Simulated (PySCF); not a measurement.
Species: C₆H₉PSSe.
Atom-mapped SMILES: `[CH3:1][P:2]([CH3:3])(=[Se:4])[c:5]1[cH:6][cH:7][cH:8][s:9]1`

Cartesian coordinates in Å at the PBE0-D3(BJ)/def2-SVP level; atoms count from 1:
```
atom  x, y, z in Å
C1    -2.0027   -1.1076   -0.6171
P2    -1.2009    0.1042    0.4821
C3    -1.5826    1.7209   -0.2673
Se4   -1.7408   -0.0574    2.5032
C5     0.5695   -0.1229    0.1870
C6     1.5315   -0.3045    1.1519
C7     2.8377   -0.4369    0.6080
C8     2.8481   -0.3534   -0.7605
S9     1.2723   -0.1170   -1.3951
H10   -3.0917   -0.9873   -0.5293
H11   -1.6897   -0.9669   -1.6631
H12   -1.7263   -2.1146   -0.2761
H13   -2.6651    1.8947   -0.1868
H14   -1.0547    2.4941    0.3072
H15   -1.2676    1.7571   -1.3214
H16    1.2744   -0.3398    2.2126
H17    3.7372   -0.5902    1.2055
H18    3.7025   -0.4238   -1.4335
```

NICS = −σ at a ghost point: NICS(0) at the centroid of the ring atoms, NICS(1) 1 Å to either side along the normal of their mean plane, zz for the tensor component along that normal. Level: GIAO PBE0/pcSseg-1 (PySCF, non-relativistic, gas phase) on the PBE0-D3(BJ)/def2-SVP geometry, one conformer. Spin–orbit coupling is left out although an atom past zinc is present.

Ring bond lengths (Å), with Mayer bond orders in brackets: C5–C6 1.375 (1.58), C6–C7 1.421 (1.28), C7–C8 1.371 (1.57), C8–S9 1.715 (1.19), S9–C5 1.731 (1.11).

Give the NICS values of each ring in ppm.

```json
{"ring": "C5–C6–C7–C8–S9", "type": "5-membered ring with S; formal bonds all aromatic", "NICS(0)": "-11.8", "NICS(1), two faces": "-11.3 / -11.4", "NICS(1)zz, two faces": "-25.7 / -25.8", "rms pucker (Å)": "0.00", "centre to ring atoms, mean (Å)": "1.29"}
```

What do they say, and how far can they be read as aromaticity?

- C5–C6–C7–C8–S9: mean NICS(1)zz -25.8 ppm, shielded, aromatic by this magnetic criterion (flat ring, no four-coordinate atom).

How equal are the bonds by HOMA? Use HOMA with the parameters of Krygowski (1993).

- C5–C6–C7–C8–S9: HOMA 0.84; the largest term is that of C6–C7, α(R − Ropt)² = 0.28. The geometric and the magnetic index point the same way.

List the ring angles and the Hirshfeld charges of the ring atoms.

- C5–C6–C7–C8–S9: C5 111.0° (-0.092 e), C6 112.8° (-0.058 e), C7 112.5° (-0.066 e), C8 111.8° (-0.073 e), S9 92.0° (+0.114 e); sum 540.0° against 540° for a flat convex ring.

How do the values depend on the level or the medium?

```
                          level  NICS(0), C5–C6–C7–C8–S9  mean NICS(1)zz, C5–C6–C7–C8–S9
             PBE0/pcSseg-1, gas                    -11.8                           -25.8
 PBE0/pcSseg-1, IEF-PCM benzene                    -11.8                           -25.8
PBE0/pcSseg-1, IEF-PCM methanol                    -11.7                           -25.9
```

The geometry is the same throughout; the continuum's cavity takes Bondi-type radii × 1.2.

Time: 75 s; peak memory 1.1 GiB. Hardware: Arm Neoverse V1, one thread, no GPU, shared host with 32 logical CPUs at a one-minute load of 27. This is the whole shielding run at PBE0/pcSseg-1, SCF included.
